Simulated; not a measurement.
`C[C@@H](F)[C@@H](C)F` and `C[C@H](F)[C@H](F)C(F)F` differ in one atom or group (the configuration at a centre changes too).

PBE0-D4/def2-TZVP geometries, multiplicity 1. Each molecule was computed in one conformer, which needn't be the lowest.

| property | `C[C@@H](F)[C@@H](C)F` |
| --- | --- |
| size of the dipole moment (PBE/def2-TZVPP) / D | 2.30 |
| LUMO energy (PBE/def2-TZVPP) / eV | 0.18 |
| HOMO–LUMO gap (B3LYP/def2-TZVPP) / eV | 9.54 |
| HOMO energy (PBE/def2-TZVPP) / eV | -7.42 |
| HOMO–LUMO gap (PBE/def2-TZVPP) / eV | 7.60 |
| size of the dipole moment (ωB97M-V/def2-TZVPP) / D | 2.46 |

(1) What does the change do to each property? (An estimate is asked.)

## Answers

(1) Computed: 
```json
{"property": "size of the dipole moment (PBE/def2-TZVPP) / D", "`C[C@H](F)[C@H](F)C(F)F`": "2.21", "shift": "-0.09"}
{"property": "LUMO energy (PBE/def2-TZVPP) / eV", "`C[C@H](F)[C@H](F)C(F)F`": "0.08", "shift": "-0.10"}
{"property": "HOMO–LUMO gap (B3LYP/def2-TZVPP) / eV", "`C[C@H](F)[C@H](F)C(F)F`": "9.87", "shift": "0.33"}
{"property": "HOMO energy (PBE/def2-TZVPP) / eV", "`C[C@H](F)[C@H](F)C(F)F`": "-7.69", "shift": "-0.27"}
{"property": "HOMO–LUMO gap (PBE/def2-TZVPP) / eV", "`C[C@H](F)[C@H](F)C(F)F`": "7.77", "shift": "0.17"}
{"property": "size of the dipole moment (ωB97M-V/def2-TZVPP) / D", "`C[C@H](F)[C@H](F)C(F)F`": "2.35", "shift": "-0.11"}
```

Dipoles are sizes alone; their direction can turn.

B3LYP here is the variant with VWN-RPA as its local correlation; programs differ in this.

Positive LUMOs are unbound, so they and the gaps depend on the basis.

Wall-clock times of runs on species here (14 atoms): PBE0-D4/def2-TZVPP single point (2 runs), 3.4 to 14 s each on 2 to 4 threads, plus one NVIDIA H100 GPU for one of the runs; PBE0-D4/def2-TZVP vibrational analysis (2 runs), 3.4 to 4 min each on 2 to 4 threads, plus one NVIDIA H100 GPU for one of the runs. They ran on AMD EPYC 7R13 or AMD EPYC 7R32. The hosts and some GPUs were shared, and the program was a development build.
